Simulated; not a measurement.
Species: No LXX. Configuration: [Ar] 3d10 4s2 4p3 (the NIST ground configuration). Method: scalar-relativistic Kohn-Sham, LB94 model potential, spin-polarised, spherical densities, finite nucleus; open shells are filled with parallel spins first (spin-orbit coupling, left out, can overturn this in heavy ions); Fermi nuclear charge, rms radius 5.9 fm (estimated from 0.836 A^(1/3) + 0.57 fm); computed with a radial shooting solver on a logarithmic mesh with Libxc functionals.

Normalised radial functions P(r) = r R(r), r in bohr:

```
   r/bohr * 3p up, o 3p down, + 3d down (the largest magnitude, 3.01, reaches the edge; | marks zero, & curves that meet)
 0.001598                             +&
 0.002031                             +&
 0.002562                             +&
  0.00323                             + &
 0.004107                             +  &
 0.005179                             +  &
 0.006584                             +    &
 0.008303                             +      &
  0.01056                             |+       &
  0.01331                             |+         &
  0.01679                             | +           &
  0.02134                             |   +           &
  0.02691                             |     +          &
  0.03421                             |        +     &
  0.04315                             |         &  +
  0.05485                             |&                +
  0.06917                   &         |                      +
  0.08724        &                    |                          +
   0.1109  &                          |                          +
   0.1399   &                         |                      +
   0.1778          &                  |               +
   0.2242                   &         |       +
    0.285                         &   |  +
   0.3595                            &|+
   0.4533                             &
   0.5763                             &
   0.7268                             &
```

3p up: eigenvalue -10347.0 eV, 1 radial node at r = 0.0562 bohr, <r> = 0.130 bohr, 90 % of the charge inside 0.194 bohr. 3p down: eigenvalue -10345.7 eV, 1 radial node at r = 0.0562 bohr, <r> = 0.130 bohr, 90 % of the charge inside 0.194 bohr. 3d down: eigenvalue -9192.8 eV, 0 radial nodes, <r> = 0.118 bohr, 90 % of the charge inside 0.182 bohr.

The calculation behind this took 0.16 s of wall time on one thread (processor not recorded).
